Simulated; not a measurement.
Consider the formal exchange of groups at the Si–O bond: `N[SiH2]OCO` + `CCN` → `NCC[SiH2]N` + `OCO`.

Calculated with an electronic-structure code (gas phase, PBE0-D4/def2-TZVP geometries, no zero-point term in ΔE). CBS: MP2 limit from def2 TZ/QZ plus the TZ coupled-cluster correction, frozen cores. This one scheme is used for every species. Functionals use def2-TZVPP. One conformer a species, not always the lowest.

CCSD(T)/CBS gives +26.3 kcal/mol.

Another level gave +26.6 kcal/mol. Which?
A. PBE0/def2-TZVPP
B. B2PLYP/def2-TZVPP
C. r2SCAN-D4/def2-TZVPP
D. PBE-D4/def2-TZVPP

C. r2SCAN-D4 26.6, B2PLYP 27.7, PBE0 25.0, PBE-D4 23.9 kcal/mol.

Largest T1 diagnostic among the species: 0.011.

In def2-TZVPP, CCSD(T) changes the Hartree–Fock value by −3.8 kcal/mol (the triples alone add −0.4 kcal/mol) and MP2 changes it by −3.6 kcal/mol.

CCSD(T)/CBS has its own doubt, a few kJ/mol and more with outer-core shells, so smaller differences from it don't rank the levels.

Wall-clock times of runs on species here: CCSD(T)/def2-TZVPP single point (4 runs), 12 s to 18 min each. They ran on 2 to 4 threads of AMD EPYC 7R13 or Arm Neoverse V1 (where recorded). Some shared hosts; development build.
